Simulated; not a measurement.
Harmonic frequencies (cm⁻¹) at PBE0-D4/def2-TZVP from the program: 107, 138, 154, 165, 174, 217, 332, 521, 620, 655, 685, 710, 778, 857, 876, 905, 1271, 1277, 1440, 1443, 1449, 1456, 2151, 2204, 3045, 3049, 3129, 3131, 3143, 3144.

**Question.** Which molecule is it?
A. `C[SiH](C)[TeH]`
B. `CN(C#N)CF`
C. `C[SiH2][Te]C`
D. `CC[Te][SiH3]`

**Answer.** A.

Wall times of runs on species here: PBE0-D4/def2-TZVP vibrational analysis (4 runs), 98 s to 5.2 min each. They ran on 4 threads of various Arm Neoverse and Intel Xeon processors (where recorded). Some shared hosts; development build.
